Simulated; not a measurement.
Gas-phase electronic energies from the program, PBE0-D4/def2-TZVP geometries. CBS: MP2 limit from def2 TZ/QZ plus the TZ coupled-cluster correction, frozen cores. DFT in def2-TZVPP. Each species was taken in one conformer, which may not be the lowest. Close contacts that the SMILES don't draw, and that count in the energies: Cl···B 2.30 Å in `CBC(C)Cl`; Cl···B 2.13 Å in `BC(C)Cl`.

Consider the formal exchange of groups at a C–B bond: `CBC(C)Cl` + `C=COC` → `C=COCC` + `BC(C)Cl`.

`CBC(C)Cl`:

Cartesian coordinates in Å:
```
C -0.938 0.851 1.213
B -1.080 -0.213 0.080
C 0.117 -0.664 -0.830
C 1.554 -0.408 -0.483
Cl -0.529 0.616 -1.988
H -0.043 1.474 1.161
H -0.894 0.299 2.163
H -1.815 1.499 1.289
H -2.124 -0.776 -0.095
H -0.020 -1.603 -1.364
H 1.875 -1.170 0.235
H 2.205 -0.476 -1.357
H 1.692 0.570 -0.021
```

`C=COC`:

```xyz
10

C     1.290   -0.336   -0.559
C     0.638   -0.700    0.541
O    -0.579   -0.305    0.951
C    -1.255    0.606    0.117
H     0.893    0.356   -1.289
H     2.272   -0.751   -0.741
H     1.065   -1.397    1.254
H    -2.211    0.814    0.594
H    -0.687    1.536    0.010
H    -1.426    0.177   -0.877
```

`C=COCC`:

Z-matrix (Å, degrees):
```
C
C 1 1.506
O 1 1.415 2 108.2
H 1 1.097 2 111.2 3 120.0
H 1 1.098 2 111.2 3 -120.0
H 2 1.092 1 110.0 3 180.0
H 2 1.091 1 110.8 3 -60.2
H 2 1.092 1 110.8 3 60.1
C 3 1.343 1 116.8 2 179.9
C 9 1.330 3 128.2 1 0.0
H 9 1.085 3 110.2 1 -179.9
H 10 1.081 9 118.6 3 -179.9
H 10 1.081 9 123.6 3 0.0
```

`BC(C)Cl`:

```xyz
10

B     0.594    0.202   -1.310
C     0.017    0.500    0.107
C    -0.776   -0.494    0.896
Cl    1.845    0.311    0.410
H     0.899    1.104   -2.028
H     0.614   -0.932   -1.686
H    -0.193    1.536    0.364
H    -0.709   -0.326    1.973
H    -0.466   -1.515    0.670
H    -1.826   -0.387    0.605
```

```
          level  ΔE (kJ/mol)
         B2PLYP         32.8
CCSD/def2-TZVPP         33.6
```

Task: What does CCSD(T)/CBS give? (Best estimate.)

Result: The calculation gave: +32.9 kJ/mol. The listed levels differ from it by -0.1, 0.7 kJ/mol.

Largest T1 diagnostic among the species: 0.012.

CCSD(T)/CBS has its own doubt, a few kJ/mol and more with outer-core shells, so smaller differences from it don't rank the levels.

Wall times of runs on species here (10 to 13 atoms): PBE0-D4/def2-TZVPP single point (4 runs), 2.7 to 6 s each; PBE0-D4/def2-TZVP relaxation (4 runs), 18 to 56 s each; PBE0-D4/def2-TZVP vibrational analysis (3 runs), 2.3 to 4.3 min each; CCSD(T)/def2-TZVPP single point (4 runs), 2 to 5.8 min each. They ran on 2 to 4 threads of Arm Neoverse N1 or Arm Neoverse V1 (where recorded). Some hosts were shared with other jobs. The program was a development build.
